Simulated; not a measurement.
The first iterations of a band of Cl2FH3HfO2 (9 atoms, charge 0, multiplicity 1).

Method: RKS B3LYP-D4/def2-SVP.

| Quantity | Value |
| --- | --- |
| movable images | 9 |
| climbing image | yes |
| spring | 5.0 eV/Å² |
| optimiser | quadratic models (default) |
| start path | through a guess of the saddle point |
| force threshold | 0.05 eV/Å |
| iteration limit | 43 |
| end points | relaxed |

First end point:

```xyz
9
Properties=species:S:1:pos:R:3
Hf -0.144 0.110 0.273
Cl -0.541 -0.104 2.646
F 1.642 -0.071 -0.449
Cl -1.524 1.682 -0.860
O -0.875 -1.554 -0.302
H -1.222 -2.410 -0.556
O 1.080 1.937 1.141
H 2.012 1.958 0.874
H 1.038 2.071 2.100
```

Last end point:

```xyz
9
Properties=species:S:1:pos:R:3
Hf 0.110 0.437 -0.233
Cl -1.037 0.731 2.686
F 1.233 0.400 -1.779
Cl -1.673 1.878 -0.875
O -0.377 -1.396 0.029
H -0.632 -2.269 0.330
O 1.362 1.202 1.110
H 2.271 1.520 1.146
H 0.209 1.115 2.453
```

| iteration | highest image above the first end (eV) | largest band force component (eV/Å) |
| --- | --- | --- |
| 1 | 4.163 | 12.223 |
| 2 | 1.914 | 4.035 |
| 3 | 1.059 | 2.205 |
| 4 | 1.017 | 2.072 |
| 5 | 0.993 | 1.140 |
| 6 | 0.983 | 1.239 |

Question: Does the band converge within its limit, and where does its top end?

Answer: The run converged. It ended after 19 iterations with the highest image 0.931 eV above the first end. A vibrational analysis at the climbing image gives one clearly imaginary mode, 240i cm⁻¹: a first-order saddle point. The orbitals stay closed-shell, which can raise the energy where a bond breaks towards radicals; this wasn't checked here.

Time of the run: 13 min on 4 threads of Intel(R) Xeon(R) Platinum 8259CL CPU @ 2.50GHz (Skylake/Cascade Lake) (shared host), peak memory 0.4 GiB.
